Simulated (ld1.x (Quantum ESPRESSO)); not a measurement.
**Building the TM semilocal potential for Lu (LDA (PZ), scalar-relativistic).**

Input for ld1.x (Quantum ESPRESSO) 7.5:

```
&input
   title='Lu', zed=71., rel=1, dft='PZ', iswitch=3,
   config='[Xe] 4f14 5d1 6s1 6p1',
   nld=4, rlderiv=1.95, eminld=-7.0, emaxld=5.0, deld=0.02
 /
 &inputp
   pseudotype=1, tm=.true., lloc=1,
   nlcc=.true., new_core_ps=.true., rcore=0.55,
   file_pseudopw='Lu.pp', file_wfcaegen='ae.wfc', file_wfcncgen='nc.wfc'
 /
4
5S  1  0   2.00   0.00  1.05  1.05  0.0
5D  3  2   1.00   0.00  1.80  1.80  0.0
4F  4  3  14.00   0.00  0.75  0.75  0.0
5P  2  1   6.00   0.00  1.30  1.30  0.0
 &test
   configts(1)='4f14 5s2 5p6 5d1 6s1 6p1'
 /
```

Command:

```bash
ld1.x < Lu.in > Lu.out
```

The program printed (shortened: banner, matrices, multipoles, cross overlaps and the repeated all-electron block are left out):

```
Program LD1 v.7.5
     --------------------------- All-electron run ----------------------------

     Lu
     scalar relativistic calculation

     atomic number is 71.00
     dft =PZ   lsd =0 sic =0 latt =0  beta=0.20 tr2=1.0E-14
     Exchange-correlation= PZ
                           (   1   1   0   0   0   0   0)
     mesh =1271 r(mesh) = 100.71756 a.u. xmin = -7.00 dx = 0.01250
     1 Ry =  13.60569312 eV, c = 137.03599908

     n l     nl                  e(Ry)          e(Ha)          e(eV)
     1 0     1S 1( 2.00)     -4644.5982     -2322.2991    -63192.9774
     2 0     2S 1( 2.00)      -790.7937      -395.3968    -10759.2959
     2 1     2P 1( 6.00)      -695.9593      -347.9796     -9469.0082
     3 0     3S 1( 2.00)      -179.2532       -89.6266     -2438.8646
     3 1     3P 1( 6.00)      -150.7996       -75.3998     -2051.7333
     4 0     4S 1( 2.00)       -35.7228       -17.8614      -486.0333
     4 1     4P 1( 6.00)       -26.3818       -13.1909      -358.9433
     3 2     3D 1(10.00)      -116.5838       -58.2919     -1586.2029
     5 0     5S 1( 2.00)        -4.6066        -2.3033       -62.6762
     5 1     5P 1( 6.00)        -2.4441        -1.2221       -33.2543
     4 2     4D 1(10.00)       -14.1988        -7.0994      -193.1852
     4 3     4F 1(14.00)        -0.8293        -0.4147       -11.2833
     5 2     5D 1( 1.00)        -0.2244        -0.1122        -3.0536
     6 0     6S 1( 1.00)        -0.4186        -0.2093        -5.6952
     6 1     6P 1( 1.00)        -0.1512        -0.0756        -2.0573

     final scf error:  3.4E-15 reached in  35 iterations

     Etot =  -29108.793829 Ry,  -14554.396914 Ha, -396045.316011 eV

     Ekin =   31803.305572 Ry,   15901.652786 Ha,  432706.015905 eV
     Encl =  -71745.293558 Ry,  -35872.646779 Ha, -976144.447167 eV
     Eh   =   11415.752843 Ry,    5707.876421 Ha,  155319.229948 eV
     Exc  =    -582.558685 Ry,    -291.279343 Ha,   -7926.114696 eV

     normalization and overlap integrals

     s(1S/1S) =  1.000000  <r> =   0.0193  <r2> =    0.0005  r(max) =   0.0121
     s(2S/2S) =  1.000000  <r> =   0.0819  <r2> =    0.0079  r(max) =   0.0698
     s(2P/2P) =  1.000000  <r> =   0.0729  <r2> =    0.0065  r(max) =   0.0564
     s(3S/3S) =  1.000000  <r> =   0.2128  <r2> =    0.0518  r(max) =   0.1969
     s(3P/3P) =  1.000000  <r> =   0.2125  <r2> =    0.0523  r(max) =   0.1944
     s(4S/4S) =  1.000000  <r> =   0.4782  <r2> =    0.2583  r(max) =   0.4437
     s(4P/4P) =  1.000000  <r> =   0.5081  <r2> =    0.2939  r(max) =   0.4664
     s(3D/3D) =  1.000000  <r> =   0.1925  <r2> =    0.0435  r(max) =   0.1572
     s(5S/5S) =  1.000000  <r> =   1.1705  <r2> =    1.5442  r(max) =   1.0380
     s(5P/5P) =  1.000000  <r> =   1.3940  <r2> =    2.2161  r(max) =   1.1910
     s(4D/4D) =  1.000000  <r> =   0.5478  <r2> =    0.3485  r(max) =   0.4782
     s(4F/4F) =  1.000000  <r> =   0.7239  <r2> =    0.6987  r(max) =   0.4664
     s(5D/5D) =  1.000000  <r> =   2.6932  <r2> =    9.0942  r(max) =   1.8218
     s(6S/6S) =  1.000000  <r> =   3.5214  <r2> =   14.1294  r(max) =   2.9663
     s(6P/6P) =  1.000000  <r> =   5.0632  <r2> =   29.5525  r(max) =   4.1571

     ------------------------ End of All-electron run ------------------------

     --------------------- Generating NC pseudopotential ---------------------

      Generating local pot.: lloc=1, matching radius rcloc =   1.3000

      Computing core charge for nlcc:

       r > 0.56 : true rho core
      Core charge pseudized with two Bessel functions
      Integrated core pseudo-charge :  27.21

      Wfc   5S  rcut= 1.038  Using Troullier-Martins method

      Wfc   5D  rcut= 1.799  Using Troullier-Martins method

      Wfc   4F  rcut= 0.750  Using Troullier-Martins method

     ------------------- End of pseudopotential generation -------------------

     Computing logarithmic derivative in   1.95148
     Computing logarithmic derivative in   1.95148
     Computing the partial wave expansion
     R is outside the sphere for l=    0 j= 0.00
       no projector for channel:   1
     R is outside the sphere for l=    2 j= 0.00
     R is outside the sphere for l=    3 j= 0.00

     ---------------------- Testing the pseudopotential ----------------------

     Lu
     scalar relativistic calculation

     atomic number is 71.00   valence charge is 25.00
     dft =PZ   lsd =0 sic =0 latt =0  beta=0.20 tr2=1.0E-14
     mesh =1271 r(mesh) = 100.71756 xmin = -7.00 dx = 0.01250

     n l     nl             e AE (Ry)        e PS (Ry)    De AE-PS (Ry)
     4 3     4F   1(14.00)       -0.82931       -0.82895       -0.00036
     1 0     5S   1( 2.00)       -4.60661       -4.60669        0.00008
     2 1     5P   1( 6.00)       -2.44415       -2.44417        0.00003
     3 2     5D   1( 1.00)       -0.22443       -0.22443       -0.00001
     2 0     6S   1( 1.00)       -0.41859       -0.42271        0.00411
     3 1     6P   1( 1.00)       -0.15121       -0.15177        0.00056

     eps = 4.7E-15  iter = 18

     Etot =  -29108.793829 Ry,  -14554.396914 Ha, -396045.316011 eV
     Etotps =  -651.961806 Ry,    -325.980903 Ha,   -8870.392258 eV

     Ekin =     742.565466 Ry,     371.282733 Ha,   10103.117854 eV
     Encl =   -1048.851515 Ry,    -524.425758 Ha,  -14270.351848 eV
     Ehrt =     519.225573 Ry,     259.612786 Ha,    7064.423801 eV
     Ecxc =    -175.838398 Ry,     -87.919199 Ha,   -2392.403277 eV
     (Ecc =    -104.052427 Ry,     -52.026213 Ha,   -1415.705387 eV)
     Epseu=    -689.062931 Ry,    -344.531466 Ha,   -9375.178787 eV

     ---------------------- End of pseudopotential test ----------------------
```

ld1.x takes every shell without a wave as core, so the model core holds the 6p, 6s electrons as well and exchange and correlation see them twice. This cancels in the reference configuration, but the file is broken for other ones, and its errors say nothing about a proper core correction.

Generation and configuration tests took about 2.6 s on one core of a shared server CPU.
